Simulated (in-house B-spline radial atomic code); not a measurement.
**Ionising the protactinium ion Pa¹⁶⁺ with different functionals**

Computed with a B-spline radial code for spherical atoms: scalar-relativistic (spin-free X2C) Hamiltonian, Fermi nucleus of rms radius 5.69952 fm, spin-polarised at highest spin, spherical fractional occupations for the functionals. The ionisation energy is the difference of two self-consistent energies, [Xe] 4f14 5d7 → [Xe] 4f14 5d6, without Breit or QED terms; ε is the level of the shell that loses the electron (its least bound occupied spin orbital). There is no spin-orbit coupling in this Hamiltonian.

Hybrids are left out here: with spherical fractional occupations of an open shell their exact exchange keeps a self-interaction that integer-occupation calculations don't have.

```
method      rung  ΔSCF (eV)  -ε(5d) (eV)
  RPBE       GGA     371.24       358.41
   PBE       GGA     371.31       358.48
  OLYP       GGA     372.15       359.34
  AM05       GGA     371.55       358.68
  SCAN  meta-GGA     371.19       358.55
```

(1) How do they compare with the NIST value?

Results:

(1) NIST lists 369 eV ± 3 (tabulated theory, ground level to ground level). Errors run from +2.19 to +3.15 eV; all lie within about twice that uncertainty, so the table can't rank the methods.

Run times: 5 timed runs behind this took 0.34 to 0.57 s of wall time each (median 0.34 s), on one thread (processor not recorded).
